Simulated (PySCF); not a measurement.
Here is a job for PySCF.
```python
from pyscf import gto, scf, dft

mol = gto.Mole()
mol.atom = '''
    C    -0.83809205   -0.53136753    0.74537963
    C     0.07485540    0.04745986   -0.06657466
    C     0.89824084    0.56950310   -0.79887457
    H    -0.83974223   -0.32796193    1.80085104
    H    -1.57644059   -1.20394750    0.34804593
    H     1.60615765    1.01833687   -1.42847936
'''
mol.basis = 'def2-svp'
mol.spin = 1
mol.verbose = 3
mol.build()

mf = dft.UKS(mol)
mf.xc = 'b3lyp'
mf = mf.density_fit(auxbasis='def2-universal-jkfit')
mf.kernel()
```

### Question
What is the computed nuclear repulsion energy (DF-B3LYP/def2-SVP run with PySCF)?

### Answer
53.8284 Eh

### Question
Give the HOMO energy at the level DF-B3LYP/def2-SVP.

### Answer
-5.91 eV

### Question
What dipole moment does DF-B3LYP/def2-SVP give?

### Answer
0.07 D

### Question
Give the Mulliken (on the basis functions themselves) charges in atom order at the level DF-B3LYP/def2-SVP.

### Answer
C1 -0.12, C2 0.32, C3 -0.31, H4 0.06, H5 0.06, H6 0.00

These values belong to the state on which the SCF converged, which isn't shown to be the lowest.
